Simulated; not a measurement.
All-electron atom: Np60+ in [Ar] 3d10 4s2 4p3. Method: scalar-relativistic Kohn-Sham, LDA (Slater exchange, VWN5 correlation), spin-polarised, spherical densities, finite nucleus; open shells are filled with parallel spins first (spin-orbit coupling, left out, can overturn this in heavy ions); Fermi nuclear charge, rms radius 5.7436 fm; computed with a radial shooting solver on a logarithmic mesh with Libxc functionals.

Radial electron density D(r) = 4 pi r^2 rho(r):

r (bohr),D(r) (e/bohr),spin D(r)
0.001759,46.42,0.00199
0.001983,53.08,0.00335
0.002236,60.36,0.00539
0.002501,67.68,0.00820
0.00282,75.99,0.0126
0.003179,84.68,0.0190
0.003585,93.54,0.0283
0.004009,101.8,0.0407
0.004521,110.2,0.0594
0.005097,118.0,0.0859
0.005747,124.7,0.123
0.006479,129.9,0.175
0.007247,133.1,0.241
0.008171,134.6,0.335
0.009213,134.0,0.461
0.01039,131.5,0.625
0.01171,127.6,0.835
0.0131,123.4,1.08
0.01477,119.5,1.38
0.01665,117.4,1.73
0.01878,118.4,2.11
0.02117,123.4,2.48
0.02368,131.9,2.78
0.0267,144.2,2.97
0.0301,158.0,2.98
0.03394,170.4,2.74
0.03827,178.2,2.22
0.0428,179.2,1.53
0.04826,172.7,0.737
0.05441,160.1,0.127
0.06135,145.6,0.0155
0.06917,134.8,0.648
0.07737,132.0,1.93
0.08724,137.6,3.73
0.09836,148.8,5.28
0.1109,157.8,5.78
0.125,157.0,4.74
0.1399,143.5,2.68
0.1577,117.8,0.537
0.1778,87.89,0.127
0.2005,62.36,2.53
0.2242,46.64,6.86
0.2528,37.40,11.7
0.285,31.41,14.4
0.3214,24.74,13.7
0.3624,16.76,10.2
0.4053,9.739,6.27
0.457,4.365,2.95
0.5152,1.519,1.07
0.5809,0.4005,0.293
0.655,0.07772,0.0591
0.7326,0.01240,0.00976
0.826,0.001208,0.000985

D(r) has 3 maxima, at r = 0.00837, 0.0411, 0.117 bohr, and minima at 0.0171, 0.0761 bohr, inside which lie 1.84, 10.85 electrons.

Run time: the calculation behind this needed 0.17 s (wall time) on one thread (processor not recorded).
